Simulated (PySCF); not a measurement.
# Spinor energies of Am⁷¹⁺ (americium, charge +71)

Start: [Ar] 3d6; 3d3/2 filled at m_j = -3/2, -1/2, +1/2, +3/2; 3d5/2 filled at m_j = +3/2, +5/2. Calculated with PySCF 2.14 in an uncontracted even-tempered set (15 s from 26 bohr⁻², ratio 2.8; 13 p from 34 bohr⁻², ratio 2.8; 8 d from 34 bohr⁻², ratio 2.8; 3 f from 110 bohr⁻², ratio 3): generalised Hartree-Fock with the X2C-1e Hamiltonian and a Gaussian nucleus; one run each with spin-orbit coupling (SO) switched off, then screened by Boettger's factors.

```csv
spinor shell,electrons,"ε, spin-free (eV)","ε, screened SO (eV)",weight of nominal j (screened SO),"rms radius, screened SO (bohr)"
1s1/2,2,-131197.5,-131093.9,1.000,0.0145
2s1/2,2,-29245.0,-29207.8,1.000,0.0586
2p1/2,2,-25033.5,-28403.8,1.000,0.0490
2p3/2,4,-25033.5,-23850.4,1.000,0.0587
3s1/2,2,-10976.3,-10964.8,1.000,0.146
3p1/2,2,-9768.7,-10638.9,1.000,0.138
3p3/2,4,-9768.7,-9452.4,1.000,0.156
3d3/2,4,-8885.3,-9012.0,0.999,0.133
3d5/2,2,-8885.3,-8777.0,0.999,0.137
```

```json
{"quantity": "E (hartree)", "spin-free": "-25000.49594", "screened SO": "-25114.35430"}
{"quantity": "M_J", "spin-free": "4", "screened SO": "4"}
{"quantity": "⟨J²⟩", "spin-free": "20.000", "screened SO": "20.001"}
{"quantity": "⟨L²⟩", "spin-free": "6.000", "screened SO": "13.984"}
{"quantity": "⟨S²⟩", "spin-free": "6.000", "screened SO": "2.750"}
```

Each row is a mean over spinors that exchange with the open shell spreads.

Breit and QED terms are absent; they matter most for the inner s and p1/2 levels.

Densities and radii are taken from the X2C orbitals without a picture-change correction, which distorts them close to the nucleus.

Without spin-orbit coupling the j labels of p, d and f shells carry no meaning; the spin-free column gives the mean over the occupied spinors of each nl shell.

Of two timed runs behind this, the shorter took 5.5 s of wall time and the longer 13 s, on one thread of Arm Neoverse V1. The hosts were shared, so the times are rough. Work shared with other runs, such as the integrals, isn't counted.
